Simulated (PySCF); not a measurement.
Species: C₃H₁₂Si₂.
Z-matrix (Å and degrees, PBE0-D3(BJ)/def2-SVP geometry), rows numbered from 1:
```
C 
C   1  1.5212
C   2  1.5276  1  113.28
Si  3  1.8920  2  114.52  1   179.17
Si  4  2.3479  3  110.59  2    57.14
H   1  1.1019  2  111.15  3    59.49
H   1  1.1008  2  111.63  3   179.80
H   1  1.1021  2  111.14  3   -60.00
H   2  1.1047  1  109.30  3  -122.49
H   2  1.1043  1  109.47  3   122.57
H   3  1.1049  2  110.27  1    57.29
H   3  1.1049  2  110.23  1   -59.11
H   4  1.4979  3  110.36  2   177.68
H   4  1.4992  3  110.31  2   -63.22
H   5  1.4969  4  111.04  3   -66.56
H   5  1.4981  4  109.82  3    52.80
H   5  1.4961  4  111.30  3   172.81
```

Linear response at CAM-B3LYP/def2-SVPD (PySCF, frozen core in the response, non-relativistic).

Static isotropic polarisability: 97.45 au (14.44 Å³), principal values 84.4, 96.1, 111.9 au.

**Question.** What is the polarisability at 1064 nm and at the sodium D line?

**Answer.** 98.41 au at 1064 nm (+1.0 %), 100.70 au at 589.3 nm (+3.3 %). The rise at 589.3 nm is 3.36 times that at 1064 nm; a pure ω² law gives 3.26. The lowest singlet lies at 173 nm, shorter than both wavelengths.

**Question.** What is the isotropic C6 coefficient between two such molecules, C6 = (3/π)∫α(iω)² dω?

**Answer.** 3391 au (Eh·bohr⁶) by a ten-point quadrature over imaginary frequencies, which is 2030 eV·Å⁶ or 196 J·nm⁶/mol.

**Question.** Which effective excitation energy ω̄ makes London's formula C6 = (3/4)α²ω̄ exact here?

**Answer.** ω̄ = 4·C6/(3α²) = 0.476 Eh = 13.0 eV. A one-pole form α(ω) = α/(1 − ω²/ω̄²) fitted to the 1064 nm value gives 11.7 eV.

**Question.** What molar refraction at the D line follows from R = (4π/3)·N_A·α′, with α′ the polarisability volume?

**Answer.** α′ = 14.92 Å³ gives R = 37.64 cm³/mol, for isolated, non-vibrating species.

**Question.** What three-body coefficient follows from the one-pole estimate C9 = (3/4)·α·C6?

**Answer.** 248000 au. This is an estimate from the two numbers above, not a computed integral.

**Question.** How many electrons N does the Slater–Kirkwood formula C6 = (3/4)·√N·α^(3/2) need to give this C6?

**Answer.** N = (4·C6/3)²/α³ = 22.1; the species has 58 electrons in all.

**Question.** What n − 1 at the D line would an ideal gas of it have at 273.15 K and 1 atm (2.6868 × 10¹⁹ cm⁻³), by n − 1 = 2π·N·α′?

**Answer.** 25.19 × 10⁻⁴, a formal value whether or not that pressure can be reached.

One conformer stands for the species.

Cost: the TDDFT CAM-B3LYP/def2-SVPD run behind this (17 atoms in its input) took 97 s on one thread of Intel Xeon at 2.5 GHz, with a peak memory of 1 GiB. The host was shared, so the time is rough.
